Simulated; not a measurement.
Ti4+, 18 electrons, occupied as [Ne] 3p6 4f2 (not the ground configuration). Method: Dirac Kohn-Sham, LDA (Slater exchange, Perdew-Wang correlation), spin-unpolarised, spherical densities, finite nucleus; open shells fill j = l - 1/2 first; Fermi nuclear charge, rms radius 3.5921 fm; computed with a radial shooting solver on a logarithmic mesh with Libxc functionals.

Spin-orbit splittings of the eigenvalues, e(l+1/2) - e(l-1/2), with zeta = 2 splitting/(2l+1) and mean radii in bohr:

shell  occ.  splitting (eV)  zeta (eV)  <r> j=l-1/2  <r> j=l+1/2
2p        6           5.782      3.855       0.2876       0.2903
3p        6          0.8490     0.5660       0.9658       0.9715
3d        0          0.1020    0.04079        1.004        1.006
4p        0          0.1839     0.1226        2.358        2.368
4f        2        0.002079  0.0005940        2.959        2.959
5f        0        0.001121  0.0003202        5.538        5.539

Cost: the run behind this took 0.1 s (wall time) on one thread of Arm Neoverse N1. The host was shared with other jobs, which can slow a run.
